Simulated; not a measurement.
Polarisability of the rutherfordium ion Rf+, [Rn] 5f14 6d1 7s2, at imaginary frequency. All-electron calculation, scalar-relativistic Kohn-Sham, LDA (Slater exchange, VWN5 correlation), spin-polarised, spherical densities, finite nucleus; open shells are filled with parallel spins first (spin-orbit coupling, left out, can overturn this in heavy ions); Fermi nuclear charge, rms radius 5.95 fm (estimated from 0.836 A^(1/3) + 0.57 fm). Program: a radial shooting solver on a logarithmic mesh with Libxc functionals. Response by self-consistent Sternheimer equations with the Hartree and adiabatic LDA kernel, the relativistic mass of each level held fixed and spin-orbit coupling left out.

w (hartree),alpha1(iw) (bohr^3)
0.00266,43.93
0.0143,43.79
0.0360,43.03
0.0697,40.84
0.118,36.55
0.186,30.19
0.280,22.84
0.413,16.07
0.605,10.81
0.892,7.092
1.35,4.515
2.12,2.688
3.59,1.397
6.94,0.5541
17.5,0.1254

Static values: alpha1 = 43.94 bohr^3 (6.511 angstrom^3; uncoupled 79.16). C6 = 458.9, triple-dipole C9 = 13710 atomic units. One-pole (London) frequency 4 C6 / (3 alpha1^2) = 0.317 hartree, against 0.365 for minus the highest occupied eigenvalue.

Timing: the calculation behind this took 6.5 s of wall time on one thread (processor not recorded).
